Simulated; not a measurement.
Q: All-electron atom: Po III in [Hg] 6p2 (the NIST ground configuration). All-electron calculation, Dirac Kohn-Sham, Slater X-alpha with alpha = 0.667, spin-unpolarised, spherical densities, point nucleus; open shells are shared between the two j in proportion to 2j + 1. Program: a radial shooting solver on a logarithmic mesh with Libxc functionals. Some entries of the table are withheld. Estimate them.

| orbital | occ. | eigenvalue (Ry) | r(max) (bohr) | <1/r> (bohr^-1) |
|---|---|---|---|---|
| 1s1/2 | 2 | -6839.658 | 0.009476 | 105.3 |
| 2s1/2 | 2 | -1234.352 | 0.05549 | 26.14 |
| 2p1/2 | 2 | (1) | 0.04041 | 26.07 |
| 2p3/2 | 4 | (2) | 0.04837 | 20.52 |
| 3s1/2 | 2 | -300.4123 | 0.1562 | 9.571 |
| 3p1/2 | 2 | -278.8459 | 0.1453 | 9.480 |
| 3p3/2 | 4 | -238.3240 | 0.1613 | 8.021 |
| 3d3/2 | 4 | -203.0448 | 0.1249 | 7.925 |
| 3d5/2 | 6 | -194.4840 | 0.1293 | 7.606 |
| 4s1/2 | 2 | -70.72848 | 0.3502 | 4.077 |
| 4p1/2 | 2 | -61.31713 | 0.3472 | 3.967 |
| 4p3/2 | 4 | -51.24575 | 0.3796 | 3.460 |
| 4d3/2 | 4 | -35.95241 | 0.3697 | 3.268 |
| 4d5/2 | 6 | -34.07371 | 0.3795 | 3.156 |
| 4f5/2 | 6 | -14.16030 | 0.3320 | 2.836 |
| 5s1/2 | 2 | -13.83034 | 0.7533 | 1.724 |
| 4f7/2 | 8 | -13.72086 | 0.3365 | 2.793 |
| 5p1/2 | 2 | -10.50691 | 0.7859 | 1.604 |
| 5p3/2 | 4 | -8.49353 | 0.8619 | 1.417 |
| 5d3/2 | 4 | (3) | 0.9821 | 1.147 |
| 5d5/2 | 6 | (4) | 1.012 | 1.104 |
| 6s1/2 | 2 | -2.41514 | 1.763 | 0.6541 |
| 6p1/2 | 0.666667 | -1.65930 | (5) | 0.5536 |
| 6p3/2 | 1.33333 | -1.42423 | (6) | 0.4914 |

A: 
(1) 2p1/2 eigenvalue (Ry): -1186.708
(2) 2p3/2 eigenvalue (Ry): -1006.312
(3) 5d3/2 eigenvalue (Ry): -3.81608
(4) 5d5/2 eigenvalue (Ry): -3.56046
(5) 6p1/2 r(max) (bohr): 2.013
(6) 6p3/2 r(max) (bohr): 2.248

The run behind this took 0.2 s on one thread (processor not recorded).
